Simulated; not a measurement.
Program: an electronic-structure code. Geometries: PBE0-D4/def2-TZVP. ΔE: electronic, gas phase. CCSD(T)/CBS adds triple-zeta CCSD(T) − MP2 to the extrapolated MP2 energy (def2 sets, frozen cores). Functionals use def2-TZVPP. Each species was taken in one conformer, which may not be the lowest.

Reaction (ligand exchange at the Si–C bond): `O[SiH](O)C[SiH](O)Cl` + `N[SiH](Cl)Cl` → `O[SiH](O)N[SiH](Cl)Cl` + `C[SiH](O)Cl`

```tsv
level	ΔE (eV)
PBE-D4	-0.34
PBE0-D4	-0.39
ωB97X-V	-0.43
SCS-MP2/def2-TZVPP	-0.51
CCSD/def2-TZVPP	-0.50
HF/def2-QZVPP	-0.69
SCS-MP2/def2-QZVPP	-0.51
HF/CBS(def2)	-0.69
```

(1) What does CCSD(T)/CBS give? (Best estimate.)

Largest T1 diagnostic among the species: 0.011.

Results:

(1) Computed: -0.46 eV. The listed levels differ from it by 0.12, 0.07, 0.03, -0.05, -0.04, -0.23, -0.05, -0.23 eV.

From PBE to PBE0 (25 % exact exchange), in def2-TZVPP and without D4, ΔE moves by −0.04 eV. The D4 term adds +0.05 eV with B3LYP and +0.03 eV with PBE0; it sums over pairs of atoms, weighted by their polarisabilities, and B3LYP, whose exchange is more repulsive, gets the larger term.

B3LYP here is the variant with VWN-RPA as its local correlation; programs differ in this.

CCSD(T)/CBS has its own doubt, a few kJ/mol and more with outer-core shells, so smaller differences from it don't rank the levels.

Wall-clock times of runs on species here (7 to 14 atoms): PBE-D4/def2-TZVPP single point (4 runs), 2.3 to 11 s each on 2 threads, plus one NVIDIA H100 GPU for 2 of the runs; PBE0-D4/def2-TZVP vibrational analysis (2 runs), 90 s to 2.5 min each on 2 threads. The processor was AMD EPYC 7R13 (where recorded). Some hosts and some GPUs were shared, so the times are rough. The program was a development build.
